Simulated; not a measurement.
Input (r2SCAN/def2-TZVP):

Input:
```yaml
crystal:
  periodic: [false, false, false]
  atoms:
    - {symbol: Fe, position_ang: [0.00000000, 0.00000000, 0.00000000]}
    - {symbol: F, position_ang: [0.00000000, 0.00000000, 1.75867344]}
    - {symbol: F, position_ang: [-0.00000000, -0.00000000, -1.75867344]}
basis:
  gaussian:
    orbitals: def2-TZVP
hamiltonian:
  xc: {name: r2SCAN}
magnetization: {spin_polarized: true, initial_magnetization: 4}
relax: {f_tol: 0.003, max_steps: 100}
```

Output:

```
Functional definition: r2SCAN
integrals: 0.03 GiB planned
748 factors; their error is unknown
mean field: 0.35 GiB planned
mean field evaluation 1: about -39819.2556 eV, gradient 4.1e1 eV
mean field evaluation 2: about -39801.0118 eV, gradient 9.4e1 eV
mean field evaluation 4: about -39823.4916 eV, gradient 4.3e0 eV
mean field evaluation 8: about -39823.5448 eV, gradient 9.2e-2 eV
mean field evaluation 16: about -39823.5448 eV, gradient 4.9e-6 eV
mean field evaluation 32: about -39821.8385 eV, gradient 1.8e1 eV
mean field -39823.54479793 eV, -1463.4882779557 hartree, gradient 6.4e-6 eV, S^2 6.008827; 4 other end points of the search recorded, 0 dependent functions left out
the calculation of the forces begins
reference -39823.54481008 eV, -1463.4882784022 hartree; 24, 20 occupied and 83, 87 virtual orbitals, 748 factors
relax step   1: F+E_penalty+E_count = -39823.54479793 eV  Δ(F+E_penalty+E_count) = +0.000e0 eV  max|allowed force component| = 3.854e-1 eV/Å  Δτ_max = 0.0000 Å  (148 SCF iters, accepted)
these checks for a lower state are left out or cut short: starts, cluster_reference, orbital_swaps, neighbouring_geometries, increment
integrals: 0.03 GiB planned
748 factors; their error is unknown
mean field: 0.35 GiB planned
mean field -39823.54921843 eV, -1463.4884404063 hartree, gradient 1.8e-5 eV, S^2 6.008745; 0 other end points of the search recorded, 0 dependent functions left out
the calculation of the forces begins
reference -39823.54923064 eV, -1463.4884408549 hartree; 24, 20 occupied and 83, 87 virtual orbitals, 748 factors
relax step   2: F+E_penalty+E_count = -39823.54921843 eV  Δ(F+E_penalty+E_count) = -4.421e-3 eV  max|allowed force component| = 1.936e-1 eV/Å  Δτ_max = 0.0076 Å  (37 SCF iters, accepted)
these checks for a lower state are left out or cut short: starts, cluster_reference, orbital_swaps, neighbouring_geometries, increment
integrals: 0.03 GiB planned
748 factors; their error is unknown
mean field: 0.36 GiB planned
mean field -39823.55065536 eV, -1463.4884932125 hartree, gradient 1.9e-5 eV, S^2 6.008664; 0 other end points of the search recorded, 0 dependent functions left out
the calculation of the forces begins
reference -39823.55066763 eV, -1463.4884936633 hartree; 24, 20 occupied and 83, 87 virtual orbitals, 748 factors
relax step   3: F+E_penalty+E_count = -39823.55065536 eV  Δ(F+E_penalty+E_count) = -1.437e-3 eV  max|allowed force component| = 5.442e-3 eV/Å  Δτ_max = 0.0076 Å  (38 SCF iters, accepted)
these checks for a lower state are left out or cut short: starts, cluster_reference, orbital_swaps, neighbouring_geometries, increment
integrals: 0.03 GiB planned
748 factors; their error is unknown
mean field: 0.36 GiB planned
mean field evaluation 64: about -39823.5641 eV, gradient 8.3e-2 eV
mean field -39823.55065647 eV, -1463.4884932531 hartree, gradient 2.9e-5 eV, S^2 6.008666; 0 other end points of the search recorded, 0 dependent functions left out
the calculation of the forces begins
reference -39823.55066873 eV, -1463.4884937038 hartree; 24, 20 occupied and 83, 87 virtual orbitals, 748 factors
relax step   4: F+E_penalty+E_count = -39823.55065647 eV  Δ(F+E_penalty+E_count) = -1.105e-6 eV  max|allowed force component| = 3.779e-5 eV/Å  Δτ_max = 0.0002 Å  (26 SCF iters, accepted)
integrals: 0.03 GiB planned
748 factors; their error is unknown
mean field: 0.36 GiB planned
mean field evaluation 96: about -39823.5478 eV, gradient 3.0e-1 eV
mean field -39823.55065647 eV, -1463.4884932531 hartree, gradient 2.9e-5 eV, S^2 6.008666; 5 other end points of the search recorded, 0 dependent functions left out
the calculation of the forces begins
reference -39823.55066873 eV, -1463.4884937038 hartree; 24, 20 occupied and 83, 87 virtual orbitals, 748 factors
Total energy: -39823.55066873 eV, -1463.4884937038 hartree
Atom 0 at    -0.000000    -0.000000    -0.000000 Å, force    -0.000000     0.000000    -0.000000 eV/Å
Atom 1 at     0.000000     0.000000     1.743680 Å, force    -0.000000    -0.000000    -0.000038 eV/Å
Atom 2 at     0.000000     0.000000    -1.743680 Å, force     0.000000    -0.000000     0.000038 eV/Å
Dipole moment:     0.000000     0.000000    -0.000000 e Å
```

The spin state was set by rule; other spins were not relaxed.
